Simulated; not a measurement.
Values are calculated unless marked as measured or tabulated.
Q: Neutral seaborgium, 106 electrons, occupied as [Rn] 5f14 6d4 7s2 (the NIST ground configuration). Level of theory: scalar-relativistic Kohn-Sham, PBE, spin-polarised, spherical densities, point nucleus; open shells are filled with parallel spins first (spin-orbit coupling, left out, can overturn this in heavy ions) (a radial shooting solver on a logarithmic mesh with Libxc functionals). Some entries of the table are withheld. Estimate them.

| orbital | occ. | eigenvalue (hartree) | <r> (bohr) |
|---|---|---|---|
| 1s down | 1 | -6120.033 | 0.01081 |
| 1s up | 1 | -6120.032 | 0.01081 |
| 2s up | 1 | -1213.145 | 0.04540 |
| 2s down | 1 | -1213.142 | 0.04540 |
| 2p up | 3 | -940.6919 | 0.04466 |
| 2p down | 3 | -940.6895 | 0.04466 |
| 3s up | 1 | -319.6662 | 0.1180 |
| 3s down | 1 | -319.6655 | 0.1180 |
| 3p up | 3 | -246.4484 | 0.1263 |
| 3p down | 3 | -246.4477 | 0.1263 |
| 3d up | 5 | -197.6475 | 0.1159 |
| 3d down | 5 | -197.6458 | 0.1159 |
| 4s up | 1 | -88.18133 | 0.2524 |
| 4s down | 1 | -88.17928 | 0.2524 |
| 4p up | 3 | -64.48136 | 0.2796 |
| 4p down | 3 | -64.47954 | 0.2796 |
| 4d up | 5 | -45.88313 | 0.2887 |
| 4d down | 5 | -45.88091 | 0.2887 |
| 4f up | 7 | -27.82537 | 0.2762 |
| 4f down | 7 | -27.82332 | 0.2762 |
| 5s up | 1 | -21.38023 | 0.5046 |
| 5s down | 1 | -21.37515 | 0.5047 |
| 5p up | 3 | -13.65510 | 0.5795 |
| 5p down | 3 | -13.65092 | 0.5795 |
| 5d up | 5 | -7.08706 | 0.6618 |
| 5d down | 5 | -7.08310 | 0.6616 |
| 6s up | 1 | -3.35247 | 1.080 |
| 6s down | 1 | -3.32568 | 1.075 |
| 6p up | 3 | -1.49411 | 1.378 |
| 6p down | 3 | -1.43818 | 1.365 |
| 5f up | 7 | -1.08296 | 0.8661 |
| 5f down | 7 | -1.06932 | 0.8595 |
| 7s up | 1 | -0.27630 | (1) |
| 7s down | 1 | -0.20995 | (2) |
| 6d up | 4 | -0.16000 | (3) |
| 6d down | 0 | -0.08455 | (4) |
| 7p up | 0 | -0.05172 | 4.911 |

A: 
(1) 7s up <r> (bohr): 2.935
(2) 7s down <r> (bohr): 3.087
(3) 6d up <r> (bohr): 2.327
(4) 6d down <r> (bohr): 2.481

Cost: the calculation behind this took 0.48 s on one thread (processor not recorded).
